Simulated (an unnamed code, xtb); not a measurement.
One start relaxed at several levels (xtb for GFN2-xTB, else the unnamed code in def2-TZVP; the unnamed code runs restricted): H6S2Si2 (intended: SMILES [SiH3]SS[SiH3]), torsions set: Si1-S2-S3-Si4 = 120 deg, H5-Si1-S2-S3 = 120 deg, S2-S3-Si4-H8 = -60 deg.

```xyz
10

Si    -0.2510     2.1089     0.5474
S     -1.2609     0.2198     0.7145
S     -0.6742    -0.3761    -1.2439
Si     0.3794    -2.0987    -0.5094
H     -1.2240     3.2009     0.7006
H      0.3871     2.2057    -0.7737
H      0.7765     2.2189     1.5932
H      1.4451    -1.6681     0.4077
H      0.9735    -2.8261    -1.6407
H     -0.5514    -2.9853     0.2042
```
Charge 0, spin multiplicity 1.

Bonds are judged by distance (1.2 times the sum of covalent radii, 1.32 for bridging hydrogen, 1.5 where pieces are held stiffly; atoms across a flat four-ring of two O, N, S or halogen bridges, and doubly bridged s-block atoms, are not joined).

| level | first stationary point | lowering from it (kcal/mol) | final structure | point group | S–S bonds (Å) | S–Si bonds (Å) | Si–H bonds (Å) | lowest mode (cm⁻¹) | rough cost (core-s, shared machine) |
|---|---|---|---|---|---|---|---|---|---|
| GFN2-xTB | minimum | 0.0 | same bonds | C2 | 2.070 | 2.157 | 1.452 to 1.459 | 35 | - |
| PBE | minimum | 0.0 | same bonds | C2 | 2.104 | 2.159 | 1.493 to 1.496 | 63 | 400 |
| PBE0 | minimum | 0.0 | same bonds | C2 | ? | ? | ? | 67 | 700 |

Question: Estimate the withheld PBE0 entries.

Answer: 
- PBE0, S–S bonds (Å): 2.082
- PBE0, S–Si bonds (Å): 2.144
- PBE0, Si–H bonds (Å): 1.483 to 1.486
